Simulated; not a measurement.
Reactions of C2H6CdO (`C[O][Cd][CH3]`).

Calculated with an electronic-structure code (gas phase, PBE0-D4/def2-TZVP geometries, no zero-point term in ΔE). CBS: MP2 limit from def2 TZ/QZ plus the TZ coupled-cluster correction, frozen cores. This one scheme is used for every species. Triplets are unrestricted, without spin–orbit coupling. def2 core potentials past Kr. For Br, Cd, Sn outer-core shells are correlated without core-valence functions, which leaves a few kJ/mol of doubt a bond. Scalar relativity is left out up to krypton. One conformer a species, not always the lowest.

(1) Order these by ΔE at CCSD(T)/CBS, lowest first. (An estimate is asked.)
A. `C[O][Cd][CH3]` + H₂S → `[CH3][Cd][SH]` + CH₃OH
B. `C[O][Cd][CH3]` → `[CH2]` (triplet) + `[CH3][Cd][OH]`
C. `C[O][Cd][CH3]` + NH₃ → `[CH3][Cd][NH2]` + CH₃OH
D. `C[O][Cd][CH3]` + H–F → `C[O][Cd][F]` + CH₄
E. `C[O][Cd][CH3]` + `NBN` → `C[O][Cd][NH2]` + `CBN`
F. `C[O][Cd][CH3]` + H₂O → `[CH3][Cd][OH]` + CH₃OH
G. `C[O][Cd][CH3]` + `C[O][SnH2][Br]` → `[CH3][Cd][Br]` + `C[O][SnH2][O]C`

Largest T1 diagnostic: 0.018, for `C[O][Cd][F]`.

## Answers

(1) A (-21.5 kcal/mol), G (-15.8 kcal/mol), D (-10.6 kcal/mol), F (-1.7 kcal/mol), C (+3.9 kcal/mol), E (+20.9 kcal/mol), B (+87.8 kcal/mol).

Wall-clock times of runs on species here (2 to 13 atoms): PBE0-D4/def2-TZVP relaxation (18 runs), 0.6 s to 2.4 min each; PBE0-D4/def2-TZVP vibrational analysis (18 runs), 0.8 s to 2.8 min each. They ran on 2 to 4 threads of various AMD EPYC, Arm Neoverse and Intel Xeon processors (where recorded). Some hosts were shared, so the times are rough. The program was a development build.
